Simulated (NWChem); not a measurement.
```tsv
	SMILES	formula	geometry optimised at
A	[NH2][Al]([NH2])[Cl]	AlN2H4Cl	PBE0/def2-SVP
B	N[SiH2][SiH](F)F	Si2NH5F2	PBE0/def2-SVP
C	I	HI	PBE0/def2-SVP
D	[TiH2]([NH2])[NH2]	TiN2H6	B3LYP/6-31G* (spherical d)
```

Problem. Rank by dipole moment, lowest first, as NWChem gives it at LC-BLYP (range parameter 0.33 per bohr)/def2-SVP; def2 core potentials past Kr. Flexible species stand in one conformer each, which need not be the lowest.

Solution. C (0.67 D), B (1.20 D), A (2.67 D), D (3.09 D)
